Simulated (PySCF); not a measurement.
Job file and geometry (Å, from GFN2-xTB) of an NMR shielding run on SMILES [n]1([GeH3])ncc([SiH3])n1, C$_{2}$H$_{7}$GeN$_{3}$Si, GIAO PBE0/pcSseg-1 NMR shielding, non-relativistic, gas phase in PySCF 2.14.0, density-fitted response routines; density fitting, a coarse starting grid and PySCF grid level 2 are the driver's defaults:

```
$ OMP_NUM_THREADS=1 python probes_run.py task.json out

{"job": {"kind": "nmr", "xc": "PBE0", "basis": "pcSseg-1"}, "charge": 0, "multiplicity": 1}
Si    -2.676511    -0.466707     0.599018
C     -0.980450     0.021627    -0.028107
C     -0.606981     0.760907    -1.166527
N      0.708591     0.841559    -1.207721
N      1.124712     0.182324    -0.141506
Ge     2.905967    -0.076779     0.205117
N      0.148825    -0.321555     0.583961
H     -3.612083     0.580434     0.177870
H     -3.055937    -1.742420    -0.014831
H     -2.637616    -0.580132     2.054082
H     -1.224867     1.216154    -1.913163
H      3.006831    -0.201448     1.684222
H      3.576913     1.120283    -0.367905
H      3.321927    -1.334718    -0.486677
```

Task: Write the output of this run.

Result: 
```
coarse grid: 56856 points
cycle   1  E = -2610.1434182693  dE =  4.728e-01  |g| = 9.119e-01  |ddm| = 3.736e+00
cycle   2  E = -2610.0884288449  dE =  5.499e-02  |g| = 1.008e+00  |ddm| = 1.067e+00
cycle   3  E = -2610.1980559123  dE = -1.096e-01  |g| = 2.509e-01  |ddm| = 7.480e-01
cycle   4  E = -2610.2108137858  dE = -1.276e-02  |g| = 8.901e-02  |ddm| = 2.430e-01
cycle   5  E = -2610.2122280662  dE = -1.414e-03  |g| = 1.012e-02  |ddm| = 6.144e-02
cycle   6  E = -2610.2122403443  dE = -1.228e-05  |g| = 5.811e-03  |ddm| = 9.256e-03
cycle   7  E = -2610.2122469208  dE = -6.576e-06  |g| = 1.132e-03  |ddm| = 4.285e-03
final grid: 117960 points
cycle   8  E = -2610.2122705292  dE =  4.988e-07  |g| = 1.915e-03  |ddm| = 2.427e-03
cycle   9  E = -2610.2122682873  dE =  2.242e-06  |g| = 3.748e-03  |ddm| = 4.088e-03
cycle  10  E = -2610.2122712903  dE = -3.003e-06  |g| = 3.062e-04  |ddm| = 2.816e-03
cycle  11  E = -2610.2122713089  dE = -1.864e-08  |g| = 3.992e-05  |ddm| = 2.233e-04
cycle  12  E = -2610.2122713092  dE = -3.015e-10  |g| = 5.910e-06  |ddm| = 2.974e-05
converged SCF energy = -2610.2122713092

GIAO shielding tensors (ppm)
atom      isotropic    diamagn.    paramagn.     s11        s22        s33       span
  0 Si     433.747     880.503    -446.756    412.151    430.525    458.565     46.414
  1 C       44.179     255.542    -211.363    -33.666     25.189    141.015    174.680
  2 C       38.210     253.385    -215.175    -53.473     43.528    124.575    178.048
  3 N     -110.498     325.467    -435.965   -340.994   -167.845    177.343    518.336
  4 N      -13.293     334.130    -347.423   -132.122      4.414     87.829    219.951
  5 Ge    1474.619    2755.664   -1281.045   1381.993   1431.373   1610.492    228.500
  6 N     -128.083     324.502    -452.585   -376.808   -178.432    170.991    547.800
  7 H       27.199      28.606      -1.407     23.511     26.013     32.073      8.562
  8 H       27.156      28.499      -1.343     24.176     24.944     32.349      8.173
  9 H       27.084      28.671      -1.587     23.149     26.193     31.911      8.762
 10 H       23.713      31.879      -8.167     21.382     23.186     26.571      5.188
 11 H       26.489      28.652      -2.163     19.140     22.720     37.606     18.466
 12 H       26.462      28.419      -1.957     19.059     22.551     37.775     18.715
 13 H       26.680      28.537      -1.858     20.550     21.736     37.753     17.203
```

Relativistic effects, spin–orbit coupling among them, are left out; they matter for Ge and for the light atoms bonded to it.

Size and cost of the density-fitted run: 185 basis functions, 25 s wall time (22 s CPU) on 1 thread of an Arm Neoverse V2, shared host; peak memory 0.79 GiB.
